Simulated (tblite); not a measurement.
Species: C₄H₉N₃Si.
Numbering: `[CH2:1]=[C:2]([CH3:3])[Si:4]([NH2:5])([NH2:6])[C:7]#[N:8]` (hydrogens: H9, H10 on C1; H11, H12, H13 on C3; H14, H15 on N5; H16, H17 on N6)

Cartesian coordinates in Å at the GFN2-xTB level; atoms count from 1:
```xyz
17
C4H9N3Si angstrom
C     -1.4874   -1.5194   -0.3160
C     -0.9370   -0.3135   -0.2739
C     -1.7109    0.9076   -0.6729
Si     0.8456   -0.0237    0.2953
N      1.1595    1.0599    1.5985
N      1.7108    0.6404   -1.0393
C      1.4879   -1.6667    0.9404
N      1.8907   -2.6770    1.2992
H     -0.9457   -2.4048   -0.0263
H     -2.5053   -1.6739   -0.6430
H     -1.8299    1.5697    0.1848
H     -2.6980    0.6472   -1.0503
H     -1.1701    1.4602   -1.4395
H      1.0432    2.0468    1.4390
H      0.8578    0.8158    2.5272
H      2.6617    0.9377   -0.8901
H      1.6198    0.2057   -1.9430
```

Method: GFN2-xTB as coded in tblite; computed harmonic values from a numerical Hessian at the method's own geometry, unscaled. The method is semi-empirical: single wavenumbers can be off by several per cent or more. One conformer, not necessarily the lowest.

Harmonic wavenumbers (cm⁻¹): 29.7, 87.8, 111.3, 127.6, 147.7, 165.4, 179.0, 213.2, 237.2, 298.4, 318.9, 331.1, 391.9, 414.6, 503.2, 535.3, 575.1, 665.5, 687.4, 796.5, 804.4, 897.8, 915.0, 936.1, 970.6, 1013.6, 1041.0, 1224.2, 1398.9, 1427.6, 1480.6, 1490.4, 1508.6, 1513.3, 1688.1, 2363.4, 2995.9, 3017.4, 3020.9, 3066.6, 3108.3, 3475.2, 3484.4, 3513.0, 3521.5.

A = 2039, B = 1404, C = 1068 MHz; mass 127.057 u (most abundant isotopes); point group C1, symmetry number 1.

Zero-point energy?

Half the sum of the wavenumbers: 28347 cm⁻¹ = 339.10 kJ/mol.

Entropy at 273.15 K, 1 bar (ideal gas, RRHO, classical rotation)?

Translation 167.46, rotation 120.42, vibration 140.99: S = 428.9 J/(mol K).

And Cp and H(273.15 K) − H(0)?

Cp = 169.88 J/(mol K), of which vibrations give 136.62 (their classical limit is 45 R = 374.2); H(273.15 K) − H(0) = 29.34 kJ/mol without the zero-point energy, 20.26 from vibrations.

What must be added to the electronic energy to get the Gibbs energy at 273.15 K and 1 bar?

ZPE + [H(273.15 K) − H(0)] − T·S = 339.10 + 29.34 − 117.15 = 251.29 kJ/mol.

Which modes carry the vibrational entropy at 273.15 K?

29.7 cm⁻¹: 23.75; 87.8 cm⁻¹: 14.80; 111.3 cm⁻¹: 12.87; 127.6 cm⁻¹: 11.77; 147.7 cm⁻¹: 10.61; 165.4 cm⁻¹: 9.72 J/(mol K); the other 39 give 57.47 together.

Hindered rotation and anharmonicity are outside this model. Other conformers, if any are populated, would add a mixing term that is left out. The structure is chiral; the term R ln 2 for an equal mix with its mirror image is left out.
